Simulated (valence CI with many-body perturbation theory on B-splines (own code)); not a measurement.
E1 transitions of Ra5+

Method: configuration interaction combined with many-body perturbation theory (CI+MBPT): five valence electrons over a frozen Dirac-Fock core [Xe] 4f14 5d10, a basis of 11 s, 11 p, 10 d, 8 f, 5 g, 2 h functions for each j, with the one-electron correlation potential Σ1, the two-electron term Σ2, the three-electron term Σ3, Breit, model QED; selected CI, second order for the rest, scaled by the run's own slope (own B-spline code, finite nucleus).

With an open or low-lying f shell, different configurations can be misplaced against each other by up to about 5,000 cm⁻¹. No measured spectrum was set against this ion. As an estimate, levels hold to about 250 cm⁻¹ or 0.2 % of their energy and the worst to 1 %, as in measured heavy ions of charge 2 to 7; those with d or f electrons hold less well. Among the levels kept, up to 2000 cm⁻¹ of a level comes from second order outside the variational space, and about a tenth of that is noise between levels of different J, which matters for small intervals. The list stops below the first excitations out of the core.

Lines 101 to 150 of 596 in falling wavelength, among levels below 44.402 eV, chosen from the strongest by gf and those to the six lowest levels. Wavelengths and rates use the calculated energies, so an error of 400 cm⁻¹ moves a line at 2179 Å by 0.87 % and its rate by three times that or more. Electric multipoles are in the length gauge, E1 and E2 with the static RPA response of the core. Weak lines are less certain than strong ones. Lines between different terms over intervals too small for the method are left out, as are lines whose strength nearly cancels. Where a level lies close to another of its J and parity, the split of strength between their lines is uncertain. The highest levels of a list are the least certain.

Levels are named by their leading jj configuration (3d3/2^4 stands for four electrons in 3d with j = 3/2), which in mixed levels can hold well under half, so a name can repeat and another be missing. Letters in brackets count levels of one name in rising energy.

| λ vac (Å) | Upper | Lower | A (s⁻¹) | log gf | Branch % |
| --- | --- | --- | --- | --- | --- |
| 2179 | (5f5/2 5f7/2 6s^2 6p1/2) J=5/2 [b] | (6s^2 6p3/2^2 7s) J=5/2 | 3.27e+07 | -0.86 | 0.8 |
| 2141 | (6s^2 6p1/2 6p3/2 7p1/2) J=3/2 [a] | (6s^2 6p1/2 6p3/2 6d5/2) J=5/2 [c] | 1.66e+07 | -1.34 | 0.7 |
| 2111 | (6s^2 6p1/2 6p3/2 7p1/2) J=3/2 [b] | (6s^2 6p1/2 6p3/2 7s) J=5/2 | 3.26e+08 | -0.06 | 13.8 |
| 2067 | (6s^2 6p1/2 6p3/2 7p1/2) J=1/2 | (6s^2 6p1/2 6p3/2 6d5/2) J=3/2 [b] | 3.65e+07 | -1.33 | 1.5 |
| 2030 | (6s^2 6p1/2 6p3/2 7p1/2) J=5/2 | (6s^2 6p1/2 6p3/2 7s) J=3/2 [a] | 2.00e+07 | -1.13 | 0.8 |
| 2023 | (6s^2 6p3/2^2 7p1/2) J=3/2 | (6s^2 6p3/2^2 6d5/2) J=5/2 [b] | 7.75e+07 | -0.72 | 3.3 |
| 1974 | (6s^2 6p1/2 6p3/2 7p3/2) J=3/2 [a] | (6s^2 6p1/2 6p3/2 6d5/2) J=1/2 | 5.30e+07 | -0.91 | 1.6 |
| 1953 | (6s^2 6p1/2 6p3/2 7p3/2) J=1/2 [a] | (6s^2 6p1/2 6p3/2 7s) J=3/2 [b] | 5.78e+07 | -1.18 | 1.6 |
| 1887 | (6s^2 6p3/2^2 7p1/2) J=5/2 | (6s^2 6p3/2^2 6d3/2) J=3/2 [b] | 3.14e+07 | -1.00 | 1.4 |
| 1882 | (6s^2 6p1/2^2 7p1/2) J=1/2 | (6s 6p1/2^2 6p3/2^2) J=1/2 | 7.00e+07 | -1.13 | 3.0 |
| 1847 | (6s^2 6p1/2 6p3/2 7p1/2) J=3/2 [b] | (6s^2 6p1/2 6p3/2 7s) J=3/2 [a] | 5.21e+07 | -0.97 | 2.2 |
| 1837 | (6s^2 6p1/2 6p3/2 7p3/2) J=5/2 [a] | (6s^2 6p1/2 6p3/2 7s) J=5/2 | 1.42e+07 | -1.36 | 0.4 |
| 1836 | (6s^2 6p1/2 6p3/2 7p1/2) J=3/2 [a] | (6s^2 6p1/2 6p3/2 6d5/2) J=5/2 [b] | 3.86e+07 | -1.11 | 1.7 |
| 1780 | (6s^2 6p1/2 6p3/2 7p1/2) J=3/2 [b] | (6s^2 6p1/2 6p3/2 6d5/2) J=5/2 [c] | 2.61e+07 | -1.30 | 1.1 |
| 1769 | (6s^2 6p1/2 6p3/2 7p3/2) J=3/2 [b] | (6s^2 6p1/2 6p3/2 7s) J=3/2 [b] | 3.31e+08 | -0.21 | 9.4 |
| 1748 | (6s^2 6p1/2 6p3/2 7p3/2) J=3/2 [a] | (6s^2 6p1/2 6p3/2 7s) J=5/2 | 7.12e+07 | -0.88 | 2.1 |
| 1738 | (6s^2 6p1/2 6p3/2 7p3/2) J=5/2 [b] | (6s^2 6p1/2 6p3/2 7s) J=3/2 [b] | 2.13e+08 | -0.24 | 3.8 |
| 1729 | (5g7/2 6s^2 6p1/2^2) J=7/2 | (6s^2 6p1/2 6p3/2 7p1/2) J=5/2 | 3.29e+07 | -0.93 | 1.3 |
| 1698 | (6s^2 6p1/2 6p3/2 7p1/2) J=1/2 | (6s^2 6p1/2 6p3/2 6d3/2) J=3/2 [b] | 5.82e+07 | -1.30 | 2.4 |
| 1696 | (6s^2 6p1/2 6p3/2 7p3/2) J=1/2 [a] | (6s^2 6p1/2 6p3/2 7s) J=1/2 | 4.34e+08 | -0.43 | 11.9 |
| 1694 | (6s^2 6p1/2 6p3/2 7p1/2) J=5/2 | (6s^2 6p1/2 6p3/2 6d5/2) J=5/2 [b] | 3.55e+07 | -1.04 | 1.5 |
| 1689 | (6s^2 6p1/2^2 7d3/2) J=3/2 | (6s^2 6p1/2^2 7p3/2) J=3/2 | 2.37e+08 | -0.39 | 6.9 |
| 1678 | (6s^2 6p1/2 6p3/2 7p3/2) J=3/2 [b] | (6s 6p1/2 6p3/2^3) J=3/2 [b] | 1.10e+08 | -0.73 | 3.1 |
| 1673 | (6s^2 6p1/2 6p3/2 7p3/2) J=7/2 | (6s^2 6p1/2 6p3/2 7s) J=5/2 | 8.22e+08 | 0.44 | 20.3 |
| 1668 | (6s^2 6p1/2 6p3/2 7p1/2) J=3/2 [b] | (6s^2 6p1/2 6p3/2 6d5/2) J=3/2 [b] | 1.41e+08 | -0.63 | 6.0 |
| 1667 | (6s^2 6p1/2 6p3/2 7p3/2) J=3/2 [a] | (6s^2 6p1/2 6p3/2 7s) J=1/2 | 4.79e+08 | -0.10 | 14.1 |
| 1667 | (5f5/2 6s^2 6p3/2^2) J=3/2 | (6s^2 6p1/2^2 7s) J=1/2 | 1.51e+08 | -0.60 | 31.0 |
| 1665 | (6s^2 6p1/2 6p3/2 7p1/2) J=5/2 | (6s^2 6p1/2 6p3/2 6d5/2) J=7/2 [b] | 4.86e+07 | -0.92 | 2.0 |
| 1663 | (6s^2 6p3/2^2 7p1/2) J=5/2 | (6s^2 6p3/2^2 6d5/2) J=5/2 [a] | 1.70e+07 | -1.37 | 0.7 |
| 1658 | (6s^2 6p1/2^2 6f5/2) J=5/2 | (6s^2 6p1/2 6p3/2 7s) J=3/2 [b] | 2.89e+08 | -0.15 | 5.7 |
| 1658 | (6s^2 6p3/2^2 7p1/2) J=3/2 | (6s^2 6p3/2^2 6d5/2) J=5/2 [a] | 9.05e+07 | -0.83 | 3.8 |
| 1654 | (6s^2 6p1/2^2 7d3/2) J=3/2 | (5f5/2 6s^2 6p3/2^2) J=3/2 | 4.32e+07 | -1.15 | 1.3 |
| 1633 | (6s^2 6p1/2 6p3/2 7p3/2) J=5/2 [a] | (6s^2 6p1/2 6p3/2 7s) J=3/2 [a] | 1.01e+09 | 0.38 | 26.6 |
| 1633 | (6s^2 6p1/2^2 7p3/2) J=3/2 | (6s^2 6p1/2^2 7s) J=1/2 | 9.25e+08 | 0.17 | 30.3 |
| 1625 | (6s^2 6p1/2 6p3/2 7p3/2) J=3/2 [b] | (6s^2 6p1/2 6p3/2 7s) J=5/2 | 1.97e+08 | -0.51 | 5.6 |
| 1624 | (6s^2 6p3/2^2 7p1/2) J=5/2 | (6s^2 6p3/2^2 6d5/2) J=3/2 | 3.92e+07 | -1.03 | 1.7 |
| 1619 | (6s^2 6p3/2^2 7p1/2) J=3/2 | (6s^2 6p3/2^2 6d5/2) J=3/2 | 2.56e+07 | -1.39 | 1.1 |
| 1617 | (5f7/2 6s 6p1/2^2 6p3/2) J=5/2 [a] | (6s^2 6p1/2^2 7p3/2) J=3/2 | 3.01e+08 | -0.15 | 15.2 |
| 1614 | (6s^2 6p1/2 6p3/2 7p3/2) J=1/2 [b] | (6s^2 6p1/2 6p3/2 6d5/2) J=1/2 | 3.11e+08 | -0.61 | 11.4 |
| 1613 | (6s^2 6p1/2 6p3/2 7p1/2) J=3/2 [a] | (6s^2 6p1/2 6p3/2 6d3/2) J=1/2 [b] | 8.86e+07 | -0.86 | 3.8 |
| 1599 | (6s^2 6p1/2 6p3/2 7p3/2) J=5/2 [b] | (6s^2 6p1/2 6p3/2 7s) J=5/2 | 4.03e+08 | -0.03 | 7.1 |
| 1587 | (6s^2 6p1/2 6p3/2 7p3/2) J=1/2 [a] | (6s^2 6p1/2 6p3/2 7s) J=3/2 [a] | 3.63e+08 | -0.56 | 9.9 |
| 1585 | (5f7/2 6s 6p1/2^2 6p3/2) J=5/2 [a] | (5f5/2 6s^2 6p3/2^2) J=3/2 | 6.08e+07 | -0.86 | 3.1 |
| 1577 | (6s^2 6p1/2^2 6f5/2) J=5/2 | (6s 6p1/2 6p3/2^3) J=3/2 [b] | 4.30e+07 | -1.02 | 0.9 |
| 1575 | (6s^2 6p1/2 6p3/2 7p3/2) J=1/2 [b] | (6s^2 6p1/2 6p3/2 7s) J=3/2 [b] | 1.09e+09 | -0.09 | 39.8 |
| 1574 | (6s^2 6p1/2^2 7d5/2) J=5/2 | (6s^2 6p1/2^2 7p3/2) J=3/2 | 1.43e+09 | 0.50 | 37.0 |
| 1565 | (6s^2 6p1/2 6p3/2 7p1/2) J=3/2 [b] | (6s^2 6p1/2 6p3/2 6d5/2) J=5/2 [b] | 7.90e+07 | -0.94 | 3.3 |
| 1563 | (6s^2 6p1/2 6p3/2 7p3/2) J=3/2 [a] | (6s^2 6p1/2 6p3/2 7s) J=3/2 [a] | 3.57e+08 | -0.28 | 10.5 |
| 1552 | (6s^2 6p1/2 6p3/2 7p1/2) J=3/2 [b] | (6s^2 6p1/2 6p3/2 6d3/2) J=1/2 [c] | 8.86e+07 | -0.89 | 3.7 |
| 1544 | (6s^2 6p1/2^2 7d5/2) J=5/2 | (5f5/2 6s^2 6p3/2^2) J=3/2 | 2.39e+08 | -0.29 | 6.2 |

Timing: the run behind this took 15 min of wall time on one thread of Intel Xeon at 2.3 GHz. The host was shared, so the time is rough.
